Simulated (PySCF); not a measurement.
# CH6ClFGeOSi

CH6ClFGeOSi is a small molecule, neutral, singlet. The structure, one conformer, was relaxed in the gas phase by PBE0-D3(BJ)/def2-SVP. No frequency run checks that it is a minimum.

SMILES: FC([SiH3])(Cl)[O][GeH3]

```csv
atom,x (Å),y (Å),z (Å)
C1,-0.307,-0.614,-0.407
Si2,-0.681,-1.834,1.032
O3,0.092,0.572,0.050
Ge4,0.325,2.026,-1.041
F5,0.613,-1.141,-1.266
Cl6,-1.853,-0.448,-1.414
H7,-1.111,-3.138,0.456
H8,-1.755,-1.239,1.872
H9,0.573,-2.004,1.822
H10,1.446,2.780,-0.321
H11,0.732,1.548,-2.438
H12,-0.994,2.805,-1.035
```

Shieldings: GIAO PBE0/pcSseg-1. Shifts are against computed references at the same level: C TMS (σ 184.4 ppm), H TMS (σ 31.27 ppm), Si TMS (σ 352.0 ppm). Core levels by delta-SCF with SCAN, pcX-2 on the ionised atom and pcseg-1 elsewhere, spin-free X2C (2p3/2 is the spin-free 2p value less a third of a first-order spin-orbit splitting); from the vacuum level, for chosen atoms.

**Question.** Give the shieldings and core levels atom by atom.

**Answer.** 
```
      atoms                bonded to  σ (ppm)  δ (ppm)  core level (eV)
         C1  1 Cl + 1 F + 1 O + 1 Si     50.1    134.3        1s 295.30
        Si2                1 C + 3 H    409.4    -57.4     2p3/2 107.13
         O3               1 C + 1 Ge    193.6        -        1s 538.66
        Ge4                1 O + 3 H   1430.1        -                -
         F5                      1 C    224.0        -        1s 692.75
        Cl6                      1 C    554.6        -     2p3/2 205.57
   H7 H8 H9                     1 Si    27.15     4.12                -
H10 H11 H12                     1 Ge    26.01     5.26                -
```

Values are those of this one static structure, with the three H of a rotating XH3 group averaged; atoms that internal rotation interchanges would show their mean in an NMR spectrum.

**Question.** By CAM-B3LYP/def2-SVPD (TDDFT singlets, Tamm-Dancoff triplets, ionisation by delta-SCF), where does absorption start, and what does vertical ionisation take?

**Answer.** The lowest singlet lies at 6.90 eV (f 0.056), the strongest of the first 6 at 7.77 eV (f 0.167), the lowest triplet at 6.05 eV; vertical ionisation takes 10.50 eV.

Shieldings and excitations lack spin-orbit coupling, which matters at and next to atoms heavier than Zn.

Run times: 3 timed runs behind this (inputs of 12 atoms) needed 31 s to 4.3 min of wall time each, on one thread of Arm Neoverse V1. Of these: PBE0/pcSseg-1 NMR shielding, 31 s; TDDFT CAM-B3LYP/def2-SVPD, 4.3 min. Each time covers all that its run computed. The hosts were shared with other jobs.
